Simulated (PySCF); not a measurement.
## Electron correlation in Os⁻ (osmium, charge -1)

[Xe] 4f14 5d7 6s2, high-spin 4F determinant. Calculation: PySCF 2.14, in x2c-TZVPPall with one added diffuse shell each of s, p, d, f type (12s8p8d4f1g, 113 functions); the spin-free X2C one-electron Hamiltonian (Gaussian nucleus). Frozen: [Xe] 4f14; 9 electrons correlated.

| level | correlation energy (mhartree) |
| --- | --- |
| CCSD | -228.41 |
| (T) | -14.45 |
| CCSD(T) | -242.86 |

Diagnostics: T1 = 0.083, D1 = 0.3379, largest double amplitude 0.071.

Spin-orbit coupling, absent here, splits the open shell strongly. T1 exceeds 0.03, a sign that the reference determinant is poor.

Cost of the coupled-cluster step: about 40 core-seconds, for 9 correlated electrons.

Iterations:

```
CC2 = 0
CCSD nocc = (np.int64(6), np.int64(3)), nmo = (79, 79)
frozen orbitals [[0, 1, 2, 3, 4, 5, 6, 7, 8, 9, 10, 11, 12, 13, 14, 15, 16, 17, 18, 19, 20, 21, 22, 23, 24, 25, 26, 27, 28, 29, 30, 31, 32, 33], [0, 1, 2, 3, 4, 5, 6, 7, 8, 9, 10, 11, 12, 13, 14, 15, 16, 17, 18, 19, 20, 21, 22, 23, 24, 25, 26, 27, 28, 29, 30, 31, 32, 33]]
max_cycle = 100
direct = 0
conv_tol = 1e-08
conv_tol_normt = 1e-06
diis_space = 8
diis_start_cycle = 0
Init t2, MP2 energy = -0.219041056645829
Init E_corr(UCCSD) = -0.219041056647016
cycle = 1  E_corr(UCCSD) = -0.213610481740897  dE = 0.00543057491  norm(t1,t2) = 0.16203
cycle = 2  E_corr(UCCSD) = -0.221622350696991  dE = -0.00801186896  norm(t1,t2) = 0.07323
cycle = 3  E_corr(UCCSD) = -0.225954991151161  dE = -0.00433264045  norm(t1,t2) = 0.0539192
cycle = 4  E_corr(UCCSD) = -0.228475760370497  dE = -0.00252076922  norm(t1,t2) = 0.0143719
cycle = 5  E_corr(UCCSD) = -0.228249211041074  dE = 0.000226549329  norm(t1,t2) = 0.00539854
cycle = 6  E_corr(UCCSD) = -0.228360029523001  dE = -0.000110818482  norm(t1,t2) = 0.0034048
cycle = 7  E_corr(UCCSD) = -0.228421940917155  dE = -6.19113942e-05  norm(t1,t2) = 0.00137966
cycle = 8  E_corr(UCCSD) = -0.228404986535592  dE = 1.69543816e-05  norm(t1,t2) = 0.000871761
cycle = 9  E_corr(UCCSD) = -0.228398576429305  dE = 6.41010629e-06  norm(t1,t2) = 0.000424039
cycle = 10  E_corr(UCCSD) = -0.228411412371782  dE = -1.28359425e-05  norm(t1,t2) = 0.000218373
cycle = 11  E_corr(UCCSD) = -0.228410091663392  dE = 1.32070839e-06  norm(t1,t2) = 9.90947e-05
cycle = 12  E_corr(UCCSD) = -0.228409800099635  dE = 2.91563758e-07  norm(t1,t2) = 4.24129e-05
cycle = 13  E_corr(UCCSD) = -0.228409009380199  dE = 7.90719436e-07  norm(t1,t2) = 2.04596e-05
cycle = 14  E_corr(UCCSD) = -0.228408736233119  dE = 2.73147079e-07  norm(t1,t2) = 1.01416e-05
cycle = 15  E_corr(UCCSD) = -0.228408773934851  dE = -3.77017315e-08  norm(t1,t2) = 5.46753e-06
cycle = 16  E_corr(UCCSD) = -0.228408777143102  dE = -3.208251e-09  norm(t1,t2) = 1.90228e-06
cycle = 17  E_corr(UCCSD) = -0.22840879495915  dE = -1.78160484e-08  norm(t1,t2) = 9.83109e-07
cycle = 18  E_corr(UCCSD) = -0.228408794627301  dE = 3.31849381e-10  norm(t1,t2) = 3.82982e-07
UCCSD converged
E(UCCSD) = -17250.22540608186  E_corr = -0.2284087946273009
UCCSD(T) correction = -0.0144479570703032
```
